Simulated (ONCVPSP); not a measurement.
PBE ONCV dataset for nobelium, scalar-relativistic all-electron reference.

Input for ONCVPSP 4.0.1:

```
# ATOM AND REFERENCE CONFIGURATION
# atsym  z   nc   nv     iexc    psfile
  No 102.00   13    4        4      upf
#
#   n    l    f
    1    0    2.00
    2    0    2.00
    2    1    6.00
    3    0    2.00
    3    1    6.00
    3    2   10.00
    4    0    2.00
    4    1    6.00
    4    2   10.00
    4    3   14.00
    5    0    2.00
    5    1    6.00
    5    2   10.00
    5    3   14.00
    6    0    2.00
    6    1    6.00
    7    0    2.00
#
# PSEUDOPOTENTIAL AND OPTIMIZATION
# lmax
    3
#
#   l,   rc,      ep,       ncon, nbas, qcut
    0    1.95    0.00    3    7    5.80
    1    1.90    0.00    5    8    7.40
    2    1.50    0.08    4    8    6.40
    3    1.05    0.00    3    6    9.50
#
# LOCAL POTENTIAL
# lloc, lpopt,  rc(5),   dvloc0
    4    5    0.90    0.00
#
# VANDERBILT-KLEINMAN-BYLANDER PROJECTORs
# l, nproj, debl
    0    2    2.80
    1    2    2.80
    2    1    3.00
    3    2    3.50
#
# MODEL CORE CHARGE
# icmod, fcfact, rcfact
    4    0.35    0.00
#
# LOG DERIVATIVE ANALYSIS
# epsh1, epsh2, depsh
   -4.00    5.00    0.02
#
# OUTPUT GRID
# rlmax, drl
    6.00    0.01
#
# TEST CONFIGURATIONS
# ncnf
    4
# nvcnf
#   n    l    f
    4
    5    3   14.00
    6    0    2.00
    6    1    6.00
    7    0    1.00
#
    4
    5    3   14.00
    6    0    2.00
    6    1    6.00
    7    0    0.00
#
    4
    5    3   13.00
    6    0    2.00
    6    1    6.00
    7    0    0.00
#
    5
    5    3   14.00
    6    0    2.00
    6    1    6.00
    7    0    0.00
    7    1    1.00
#
```

Command:

```bash
oncvpsp.x < No.dat > No.out
```

The program printed (shortened: citation, most of the input echo, consistency checks and plot data are left out):

```
ONCVPSP  (Optimized Norm-Conservinng Vanderbilt PSeudopotential)
scalar-relativistic version 4.0.1

#   n    l    f        energy (Ha)
    1    0    2.00    -5.5298632E+03
    2    0    2.00    -1.0773001E+03
    2    1    6.00    -8.5453939E+02
    3    0    2.00    -2.8046417E+02
    3    1    6.00    -2.2013811E+02
    3    2   10.00    -1.7664558E+02
    4    0    2.00    -7.5447781E+01
    4    1    6.00    -5.5870781E+01
    4    2   10.00    -3.9293112E+01
    4    3   14.00    -2.2744886E+01
    5    0    2.00    -1.7413148E+01
    5    1    6.00    -1.1110612E+01
    5    2   10.00    -5.3839501E+00
    5    3   14.00    -2.1236513E-01
    6    0    2.00    -2.3522091E+00
    6    1    6.00    -9.4089508E-01
    7    0    2.00    -1.5169702E-01

Reference configufation results
  iterations    35
  all-electron total energy (Ha)   -3.65924894D+04

Begin loop to  construct optimized pseudo wave functions
and semi-local pseudopoentials for all angular momenta

Calculating optimized projector #   1

 for l=   0

    Fraction of norm inside rc  0.957890
    Optimizing pswf for qcut=   5.80 a_B^-1,  ecut=  16.82 Ha
    Residual kinetic energy error=  9.33D-06 Ha

    Energy error per electron        Cutoff
         Ha          eV             Ha
         0.01000     0.27211        8.56
         0.00100     0.02721       12.08
         0.00010     0.00272       14.38
         0.00001     0.00027       17.52

Calculating optimized projector #   2

 for l=   0

    Fraction of norm inside rc  0.053701
    Optimizing pswf for qcut=   5.80 a_B^-1,  ecut=  16.82 Ha
    Residual kinetic energy error=  7.58D-06 Ha

    Energy error per electron        Cutoff
         Ha          eV             Ha
         0.01000     0.27211        3.91
         0.00100     0.02721       11.00
         0.00010     0.00272       13.98
         0.00001     0.00027       16.91

   Wellstate for l =  1  n =  8
     eigenvalue =   1.8591
     asymptotic potential =   2.3591
     half-point radius =  3.7842

Calculating optimized projector #   1

 for l=   1

    Fraction of norm inside rc  0.769725
    Optimizing pswf for qcut=   7.41 a_B^-1,  ecut=  27.45 Ha
    Residual kinetic energy error=  1.79D-05 Ha

    Energy error per electron        Cutoff
         Ha          eV             Ha
         0.01000     0.27211       16.08
         0.00100     0.02721       21.09
         0.00010     0.00272       24.80
         0.00001     0.00027       34.56

Calculating optimized projector #   2

 for l=   1

    Fraction of norm inside rc  0.093345
    Optimizing pswf for qcut=   7.41 a_B^-1,  ecut=  27.45 Ha
    Residual kinetic energy error=  2.05D-05 Ha

    Energy error per electron        Cutoff
         Ha          eV             Ha
         0.01000     0.27211       15.64
         0.00100     0.02721       21.18
         0.00010     0.00272       25.11
         0.00001     0.00027       31.88

   Wellstate for l =  2  n =  6
     eigenvalue =   0.0800
     asymptotic potential =   0.5800
     half-point radius =  4.7023

Calculating optimized projector #   1

 for l=   2

    Fraction of norm inside rc  0.107809
    Optimizing pswf for qcut=   6.40 a_B^-1,  ecut=  20.51 Ha
    Residual kinetic energy error=  6.47D-04 Ha

    Energy error per electron        Cutoff
         Ha          eV             Ha
         0.01000     0.27211        5.07
         0.00100     0.02721        8.17
         0.00010     0.00272       93.68
         0.00001     0.00027      111.89

   Wellstate for l =  3  n =  7
     eigenvalue =   3.2876
     asymptotic potential =   3.7876
     half-point radius =  3.0176

Calculating optimized projector #   1

 for l=   3

    Fraction of norm inside rc  0.589843
    Optimizing pswf for qcut=   9.49 a_B^-1,  ecut=  45.02 Ha
    Residual kinetic energy error=  8.04D-02 Ha

    Energy error per electron        Cutoff
         Ha          eV             Ha
         0.01000     0.27211      123.91
         0.00100     0.02721      196.06

Calculating optimized projector #   2

 for l=   3

    Fraction of norm inside rc  0.052297
    Optimizing pswf for qcut=   9.49 a_B^-1,  ecut=  45.02 Ha
    Residual kinetic energy error=  2.92D-02 Ha

    Energy error per electron        Cutoff
         Ha          eV             Ha
         0.01000     0.27211       50.83
         0.00100     0.02721       90.59
         0.00010     0.00272      197.03

Construct Vanderbilt / Kleinmman-Bylander projectors

B matrix Hermiticity error, ll=   0
   1   2    2.6559E-04

  Orthonormal projector coefficients  2.3467E+01  1.6370E+00

B matrix Hermiticity error, ll=   1
   1   2   -3.8400E-04

  Orthonormal projector coefficients  1.7706E+01  1.5241E+00

B matrix Hermiticity error, ll=   3
   1   2   -8.3492E-04

  Orthonormal projector coefficients -2.9027E+01 -9.9131E+00

Model core correction analysis
  based on d2Exc/dn_idn_j

d2excae - all-electron derivatives

   -1.541097D-02   -1.416452D-02   -1.001556D-02   -1.560337D-03
   -1.416442D-02   -2.135788D-02   -1.636431D-02   -1.095227D-03
   -1.001542D-02   -1.636424D-02   -1.949839D-02   -3.446981D-03
   -1.560025D-03   -1.095000D-03   -3.445881D-03   -2.655850D-02

d2excps - pseudofunction derivatives with no core correction

   -2.577006D-02   -2.118166D-02   -1.232374D-02   -1.983096D-03
   -2.118154D-02   -2.374987D-02   -1.599738D-02   -1.385235D-03
   -1.232361D-02   -1.599726D-02   -2.043722D-02   -3.441559D-03
   -1.982795D-03   -1.384574D-03   -3.440456D-03   -2.659469D-02

rms 2nd derivative error    3.740367E-03

rmatch, rhocmatch    0.8172   33.1888

Coarse scan for minimum error
  matrix elements: rms 2nd-derivative errors (mHa)
  column index : amplitude prefactor to rhocmatch
  row index : scale prefactor to rmatch

         1.500  2.000  2.500  3.000  3.500  4.000  4.500  5.000  5.500  6.000

  1.0    3.191  3.074  2.976  2.895  2.828  2.772  2.722  2.678  2.637  2.598
  1.1    2.991  2.830  2.697  2.585  2.490  2.407  2.332  2.263  2.199  2.140
  1.2    2.761  2.555  2.384  2.241  2.119  2.013  1.919  1.836  1.762  1.697
  1.3    2.511  2.264  2.065  1.905  1.775  1.671  1.589  1.527  1.482  1.453
  1.4    2.261  1.993  1.795  1.657  1.569  1.523  1.511  1.527  1.565  1.617
  1.5    2.042  1.796  1.660  1.612  1.632  1.698  1.793  1.906  2.027  2.153
  1.6    1.897  1.747  1.744  1.838  1.986  2.159  2.341  2.524  2.703  2.876
  1.7    1.877  1.889  2.050  2.278  2.527  2.776  3.017  3.246  3.462  3.665
  1.8    2.003  2.202  2.505  2.832  3.151  3.451  3.731  3.989  4.227  4.448
  1.9    2.259  2.622  3.031  3.426  3.791  4.124  4.425  4.700  4.950  5.180

Nelder-Mead iteration
 converged in  41 steps
amplitude prefactor, scale prefactor
   43.4823    1.0211

Optimized Teter model core charge

d2excps - pseudofunction derivatives with core correction

   -1.615991D-02   -1.501154D-02   -1.154747D-02   -1.538439D-03
   -1.501150D-02   -1.690642D-02   -1.546513D-02   -8.875481D-04
   -1.154733D-02   -1.546499D-02   -2.033754D-02   -3.403578D-03
   -1.538127D-03   -8.873161D-04   -3.402475D-03   -2.655782D-02

rms 2nd derivative error    1.344369E-03

Pseudoatom total energy -204.712915

Diagnostic tests using Vanderbilt-Kleinman-Bylander pseudopotentials
  1 or more projectors used as specified by nproj input data

   l    rcore       rmatch      e in        delta e   norm test  slope test

   0   1.9571146   2.0165369  -2.3522091   0.0000156   1.0002449   1.0002384
   0   1.9571146   2.0165369  -0.1516970   0.0000036   1.0000456   1.0000228

   1   1.9108401   1.9688573  -0.9408951  -0.0000015   1.0001291   1.0001419
   1   1.9108401   1.9688573   1.8591049   0.0000463   1.0003473   1.0003473

   2   1.5041984   1.5498691   0.0800000   0.0000340   1.0000030   1.0000030

   3   1.0505731   1.0824708  -0.2123651  -0.0006001   1.0002326   0.9994848
   3   1.0505731   1.0824708   3.2876349  -0.0001328   1.0011102   1.0011102

 Testing for bound ghosts
   n   l    E NL Schr. Eq   E Basis Diag.   E Cutoff

       0                      -15.036305     49.81  WARNING - GHOST(-)
   1   0       -2.352194       -2.352187     49.81
   2   0       -0.151693       -0.109629     49.81

       1                       -6.702540     83.01  WARNING - GHOST(-)
   2   1       -0.940897       -0.940839     83.01

       2                       -2.373682    112.84  WARNING - GHOST(-)
   3   2       -0.009164        0.104938    112.84

   4   3       -0.212965       -0.199676    195.36

 Testing for highly-localized positive-energy ghosts
       l    <radius>/rc     E Basis Diag.   E Cutoff

Test configuration 0

   n   l     f        eae           eps        diff
   1   0  2.0000-5529.86323149
   2   0  2.0000-1077.30011503
   2   1  6.0000 -854.53939301
   3   0  2.0000 -280.46416750
   3   1  6.0000 -220.13810519
   3   2 10.0000 -176.64557692
   4   0  2.0000  -75.44778052
   4   1  6.0000  -55.87078147
   4   2 10.0000  -39.29311161
   4   3 14.0000  -22.74488631
   5   0  2.0000  -17.41314830
   5   1  6.0000  -11.11061221
   5   2 10.0000   -5.38395006
   5   3 14.0000   -0.21236513   -0.21296526   -6.00D-04
   6   0  2.0000   -2.35220913   -2.35219357    1.56D-05
   6   1  6.0000   -0.94089508   -0.94089662   -1.54D-06
   7   0  2.0000   -0.15169702   -0.15169340    3.62D-06

    Total energies and differences
      AE_ref= -3.65924894D+04  AE_tst= -3.65924894D+04  dif=  0.00D+00
      PS_ref= -2.04712915D+02  PS_tst= -2.04712915D+02  dif=  0.00D+00
      PSP excitation error=  0.00D+00

Test configuration 1

   n   l     f        eae           eps        diff
   1   0  2.0000-5530.12175616
   2   0  2.0000-1077.55776377
   2   1  6.0000 -854.79703823
   3   0  2.0000 -280.72106805
   3   1  6.0000 -220.39499648
   3   2 10.0000 -176.90248328
   4   0  2.0000  -75.70478705
   4   1  6.0000  -56.12780583
   4   2 10.0000  -39.55012795
   4   3 14.0000  -23.00182393
   5   0  2.0000  -17.67026527
   5   1  6.0000  -11.36792549
   5   2 10.0000   -5.64158403
   5   3 14.0000   -0.47051223   -0.47134314   -8.31D-04
   6   0  2.0000   -2.61187850   -2.61173112    1.47D-04
   6   1  6.0000   -1.19970850   -1.19958358    1.25D-04
   7   0  1.0000   -0.35988176   -0.35986186    1.99D-05

    Total energies and differences
      AE_ref= -3.65924894D+04  AE_tst= -3.65922364D+04  dif=  2.53D-01
      PS_ref= -2.04712915D+02  PS_tst= -2.04459720D+02  dif=  2.53D-01
      PSP excitation error= -1.83D-04

Test configuration 2

   n   l     f        eae           eps        diff
   1   0  2.0000-5530.42172799
   2   0  2.0000-1077.85625283
   2   1  6.0000 -855.09551677
   3   0  2.0000 -281.01832212
   3   1  6.0000 -220.69223384
   3   2 10.0000 -177.19974518
   4   0  2.0000  -76.00220232
   4   1  6.0000  -56.42524550
   4   2 10.0000  -39.84755213
   4   3 14.0000  -23.29912068
   5   0  2.0000  -17.96781365
   5   1  6.0000  -11.66576338
   5   2 10.0000   -5.93987723
   5   3 14.0000   -0.76909210   -0.77036203   -1.27D-03
   6   0  2.0000   -2.91265190   -2.91240020    2.52D-04
   6   1  6.0000   -1.49770612   -1.49732227    3.84D-04

    Total energies and differences
      AE_ref= -3.65924894D+04  AE_tst= -3.65917609D+04  dif=  7.29D-01
      PS_ref= -2.04712915D+02  PS_tst= -2.03983867D+02  dif=  7.29D-01
      PSP excitation error= -4.95D-04

Test configuration 3

   n   l     f        eae           eps        diff
   1   0  2.0000-5531.03382061
   2   0  2.0000-1078.47752165
   2   1  6.0000 -855.71653521
   3   0  2.0000 -281.64908262
   3   1  6.0000 -221.32306283
   3   2 10.0000 -177.83035937
   4   0  2.0000  -76.63169731
   4   1  6.0000  -57.05436266
   4   2 10.0000  -40.47668652
   4   3 14.0000  -23.92928669
   5   0  2.0000  -18.59457532
   5   1  6.0000  -12.28864658
   5   2 10.0000   -6.55530777
   5   3 13.0000   -1.34801453   -1.35116055   -3.15D-03
   6   0  2.0000   -3.47082994   -3.47967675   -8.85D-03
   6   1  6.0000   -2.00726702   -2.00590981    1.36D-03

    Total energies and differences
      AE_ref= -3.65924894D+04  AE_tst= -3.65907057D+04  dif=  1.78D+00
      PS_ref= -2.04712915D+02  PS_tst= -2.02928441D+02  dif=  1.78D+00
      PSP excitation error= -7.77D-04

Test configuration 4

   n   l     f        eae           eps        diff
   1   0  2.0000-5530.19288181
   2   0  2.0000-1077.62821268
   2   1  6.0000 -854.86745321
   3   0  2.0000 -280.79102081
   3   1  6.0000 -220.46493995
   3   2 10.0000 -176.97243959
   4   0  2.0000  -75.77490121
   4   1  6.0000  -56.19793493
   4   2 10.0000  -39.62025146
   4   3 14.0000  -23.07188521
   5   0  2.0000  -17.74054097
   5   1  6.0000  -11.43835174
   5   2 10.0000   -5.71224929
   5   3 14.0000   -0.54149713   -0.54280766   -1.31D-03
   6   0  2.0000   -2.68436232   -2.68432561    3.67D-05
   6   1  6.0000   -1.27062984   -1.27016275    4.67D-04
   7   1  1.0000   -0.22550627   -0.22548984    1.64D-05

    Total energies and differences
      AE_ref= -3.65924894D+04  AE_tst= -3.65920625D+04  dif=  4.27D-01
      PS_ref= -2.04712915D+02  PS_tst= -2.04285692D+02  dif=  4.27D-01
      PSP excitation error= -3.10D-04
```

Note: ghosts flagged at negative energy: s at -409.2 eV, p at -182.4 eV, d at -64.6 eV; no localised positive-energy state flagged. A true bound ghost makes a file unfit for plane-wave use.

The run took about 11 s on one core of a shared server CPU.
